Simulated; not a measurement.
Gas-phase electronic energies from the program, PBE0-D4/def2-TZVP geometries. CCSD(T)/CBS adds triple-zeta CCSD(T) − MP2 to the extrapolated MP2 energy (def2 sets, frozen cores). Functionals use def2-TZVPP. B3LYP here is the variant with VWN-RPA as its local correlation; programs differ in this. def2 core potentials past Kr. For In outer-core shells are correlated without core-valence functions, which leaves a few kJ/mol of doubt a bond. One conformer a species, not always the lowest.

Consider the redistribution: `N[CH2][InH2]` + `C=CCC1BC1` → `C=C[CH2][InH2]` + `NCC1BC1`.

```
   level  ΔE (kJ/mol)
  PBE-D4        -38.0
 PBE0-D4        -35.1
B3LYP-D4        -29.3
  r2SCAN        -43.2
```

What does CCSD(T)/CBS give? (Best estimate.)

The program gave: -37.2 kJ/mol. The listed levels differ from it by -0.8, 2.1, 7.9, -6.0 kJ/mol.

Largest T1 diagnostic among the species: 0.013.

In def2-TZVPP, CCSD(T) changes the Hartree–Fock value by −15.4 kJ/mol (the triples alone add −4.2 kJ/mol) and MP2 changes it by −22.4 kJ/mol.

CCSD(T)/CBS has its own doubt, a few kJ/mol and more with outer-core shells, so smaller differences from it don't rank the levels.

Wall times of runs on species here (9 to 15 atoms): PBE-D4/def2-TZVPP single point (4 runs), 2.3 to 4.1 s each on 2 to 4 threads; CCSD(T)/def2-TZVPP single point (4 runs), 9 s to 21 min each on 2 to 4 threads, plus one NVIDIA H100 GPU for one of the runs. They ran on various AMD EPYC and Arm Neoverse processors. The hosts and some GPUs were shared, and the program was a development build.
